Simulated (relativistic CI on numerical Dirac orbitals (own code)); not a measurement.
# Th⁴⁺: N4,5 absorption edge

Computed with this model: Dirac-Coulomb-Breit CI, orbitals from a KLI potential per configuration, model QED, valence Slater integrals scaled by 0.8, multiplet model of core-to-valence dipole absorption; configurations [Xe] 4f14 5d10 6s2 6p6 → [Kr] 4d9 4f14 5s2 5p6 5d10 5f 6s2 6p6; 300 K; Lorentzian 4.5 eV and Gaussian 0.5 eV FWHM. Energies are those of the free ion, without screening or charge transfer. The branching ratio is the share of the lower-energy edge in the whole absorption, uncertain by about 0.02 where the edges overlap. S is read from ⟨S²⟩ = S(S + 1).

free ion: ground-state S = 0.00, centroid 695.03 eV, branching ratio 0.648. Peaks (eV, height): 682.0 (100), 719.0 (55).

The statistical ratio of this edge is 3/5 = 0.600. Values above it arise where the holes sit mainly in the j = l + 1/2 valence subshell or the ground state has high spin; values below it where core-valence Coulomb terms move weight to the upper edge, as in nearly empty shells. At deep edges of heavy elements the radial integrals of the two core levels differ, which raises the baseline.

Strongest unbroadened transitions for free ion:

```tsv
Energy (eV)	Relative strength
680.73	0.5
682.05	100.0
718.93	54.7
```
